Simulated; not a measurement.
Reaction (redistribution): `CB(N)N` + `C[CH2][ZnH]` → `CBN` + `C[CH2][Zn][NH2]`

Isolated molecules relaxed with PBE0-D4/def2-TZVP; ΔE leaves out vibrations. CCSD(T)/CBS adds triple-zeta CCSD(T) − MP2 to the extrapolated MP2 energy (def2 sets, frozen cores). DFT in def2-TZVPP. Scalar relativity is left out up to krypton. One conformer a species, not always the lowest.

CCSD(T)/CBS gives +14.1 kcal/mol.

Another level gave +16.0 kcal/mol. Which?
A. LDA (SPW92)/def2-TZVPP
B. PBE/def2-TZVPP
C. HF/def2-TZVPP
D. CAM-B3LYP/def2-TZVPP

D. CAM-B3LYP 16.0, PBE 14.8, HF/def2-TZVPP 18.0, LDA (SPW92) 17.1 kcal/mol.

Largest T1 diagnostic among the species: 0.014.

From r2SCAN to r2SCAN0 (25 % exact exchange), in def2-TZVPP and without D4, ΔE moves by +1.1 kcal/mol. At CCSD(T), def2-SVP lies +4.8 kcal/mol from the extrapolated value and def2-TZVPP +0.8 kcal/mol.

Wall-clock times of runs on species here: PBE0-D4/def2-TZVP vibrational analysis (4 runs), 65 s to 2.7 min each. They ran on 2 to 4 threads of various AMD EPYC and Arm Neoverse processors (where recorded). Some shared hosts; development build.
